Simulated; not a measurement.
Reactions of `[SiH3][BH][AlH][SiH3]`.

Program: an electronic-structure code. Geometries: PBE0-D4/def2-TZVP. ΔE: electronic, gas phase. CCSD(T)/CBS adds triple-zeta CCSD(T) − MP2 to the extrapolated MP2 energy (def2 sets, frozen cores). This one scheme is used for every species. Elements past krypton have def2 core potentials. For Sb outer-core shells are correlated without core-valence functions, which leaves a few kJ/mol of doubt a bond. One conformer a species, not always the lowest.

(1) Order these by ΔE at CCSD(T)/CBS, lowest first. (Estimate.)
A. `[SiH3][BH][AlH][SiH3]` + `[CH3][SbH2]` → `[CH3][SbH][SiH3]` + `[BH2][AlH][SiH3]`
B. `[SiH3][BH][AlH][SiH3]` + `C=C(O)Cl` → `C=C(Cl)O[SiH3]` + `[BH2][AlH][SiH3]`
C. `[SiH3][BH][AlH][SiH3]` + `CN[SiH3]` → `CN([SiH3])B[SiH3]` + `[AlH2][SiH3]`
D. `[SiH3][BH][AlH][SiH3]` + `C[SiH2]O` → `C[SiH2]OB[SiH3]` + `[AlH2][SiH3]`
E. `[SiH3][BH][AlH][SiH3]` + `CBCl` → `CB(Cl)B[SiH3]` + `[AlH2][SiH3]`
F. `[SiH3][BH][AlH][SiH3]` + `CO[Si](O)(O)O` → `CO[Si](O)(O)O[SiH3]` + `[BH2][AlH][SiH3]`

Largest T1 diagnostic: 0.014, for `[SiH3][BH][AlH][SiH3]`.

Results:

(1) C (-37.6 kcal/mol), D (-35.0 kcal/mol), F (-27.5 kcal/mol), B (-21.8 kcal/mol), A (-9.5 kcal/mol), E (-2.4 kcal/mol).

Wall-clock times of runs on species here: PBE0-D4/def2-TZVP vibrational analysis (10 runs), 37 s to 3.2 min each. They ran on 2 to 4 threads of various AMD EPYC, Arm Neoverse and Intel Xeon processors (where recorded). Some shared hosts; development build.
